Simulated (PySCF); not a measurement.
Method used: delta-SCF UKS SCAN, pcX-2 on the ionised atom, pcseg-1 elsewhere, spin-free X2C in PySCF 2.14.0. Geometries: GFN2-xTB; isolated species, one conformer each. Values against the vacuum level.

Question: Order these sites by rising C 1s binding energy.
A. C4 in `[F:1]/[CH:2]=[CH:3]/[CH2:4][Cl:5]`
B. C1 in `[CH3:1][CH2:2][S:3](=[O:4])(=[O:5])[Cl:6]`
C. C6 in `[F:1][c:2]1[cH:3][p:4][cH:5][cH:6][n:7]1`
D. C1 in `[CH2:1]=[CH:2][C@H:3]([F:4])[Cl:5]`
E. C2 in `[CH3:1]/[C:2]([F:3])=[CH:4]\[Cl:5]`
F. C1 in `[CH3:1][CH2:2][NH2+:3][CH3:4]`

Answer: D (290.88 eV), B (291.64 eV), C (292.00 eV), A (292.79 eV), E (293.13 eV), F (295.70 eV).

The highest is bonded to C and 3 H in a species of charge +1, the lowest to C (double bond) and 2 H; the range is 4.82 eV.

Question: Order these sites by rising Cl 1s binding energy.
A. Chlorine in `F/C=C/CCl`
B. Chlorine in `CCS(=O)(=O)Cl`
C. Chlorine in `C/C(F)=C\Cl`

Answer: A (2828.40 eV), B (2829.01 eV), C (2829.26 eV).

From the lowest up, the atoms are bonded to: C (2828.40); S (2829.01); C (2829.26).

Time and hardware: 6 timed runs behind this (inputs of 9 to 14 atoms) took 23 s to 2.3 min of wall time each (median 43 s), on one thread of various Arm Neoverse processors (where recorded). Some hosts were shared with other jobs.
